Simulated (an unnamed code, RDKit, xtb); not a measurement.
Species: S$_{2}$O$_{2}$, net charge 0, singlet state. SMILES: O=[S][S]=O

Atoms: O1, S2, S3, O4. Bonds: O1-S2, S2-S3, S3-O4.

Optimised bond lengths (Å) and angles (degrees) at several levels: UFF with RDKit; GFN1-xTB with xtb; B3LYP-D3(BJ)/def2-TZVP with the unnamed code.

```
coordinate    UFF  GFN1-xTB  B3LYP-D3(BJ)/def2-TZVP
----------  -----  --------  ----------------------
O1-S2       1.346       ___                   1.472
S2-S3       1.709       ___                   2.012
S3-O4       1.346       ___                   1.472
O1-S2-S3    120.2       ___                   114.6
S2-S3-O4    120.2       ___                   114.6
```

Problem. Fill in the missing entries.

Solution. 
- O1-S2, GFN1-xTB: 1.467
- S2-S3, GFN1-xTB: 1.955
- S3-O4, GFN1-xTB: 1.467
- O1-S2-S3, GFN1-xTB: 119.1
- S2-S3-O4, GFN1-xTB: 119.1
